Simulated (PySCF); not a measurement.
Species: C4H10Si2.
SMILES: `[SiH3]CC1=C[SiH2]C1`

Theory: PySCF 2.14.0, density-fitted response routines, TDDFT CAM-B3LYP/def2-SVPD, vertical, gas phase, core orbitals frozen in the response. The structure is a single GFN2-xTB conformer in the gas phase; no vibrational or solvent corrections. Torsions of this conformer, `[SiH3:1][CH2:2][C:3]1=[CH:4][SiH2:5][CH2:6]1`: Si1–C2–C3–C4 -100°.

Lowest singlets, with some entries withheld (?).

```tsv
state	λ (nm)	f	main configurations (H = HOMO, L = LUMO)
S1	193.8	?	H→L (70%)
S2	191.7	?	H→L+2 (67%), H→L+1 (23%)
S3	188.0	?	H→L+1 (59%), H→L+2 (16%), H→L (12%)
S4	182.2	?	H-1→L (37%), H-1→L+1 (19%), H-2→L (16%)
S5	176.4	?	H-2→L (36%), H-2→L+1 (22%), H-1→L (18%)
S6	172.2	?	H→L+3 (70%), H→L+5 (12%), H→L+4 (9%)
S7	164.8	?	H→L+4 (72%), H→L+5 (10%)
S8	162.8	?	H-2→L+2 (32%), H-1→L+2 (24%), H-1→L+1 (13%)
```

(1) Fill in the withheld entries.

(2) Where do the lowest triplets lie (Tamm–Dancoff)?

(3) What is the mean static polarisability from the same response equations?

(4) How far apart are S1 and S2, in eV and cm⁻¹?

Results:

(1) 
- S1: f = 0.265
- S2: f = 0.045
- S3: f = 0.013
- S4: f = 0.0003
- S5: f = 0.0002
- S6: f = 0.0014
- S7: f = 0.028
- S8: f = 0.143

(2) T1 4.23 eV, H→L (51%), H→L+1 (30%); T2 6.25 eV, H→L+2 (35%), H-2→L (20%), H-2→L+1 (10%); T3 6.34 eV, H→L+2 (44%), H-2→L (17%), H-2→L+1 (10%). E(S1) − E(T1) = +2.17 eV.

(3) 99.4 au (14.73 Å³), with principal values 83.1, 88.7 and 126.4 au.

(4) 6.468 − 6.399 = 0.069 eV, or about 560 cm⁻¹.

Time: 1.8 min wall, 97 s CPU; peak memory 0.96 GiB. Hardware: an Intel Xeon at 2.50 GHz with one thread, no GPU, shared host with 64 logical CPUs at a one-minute load of 63.
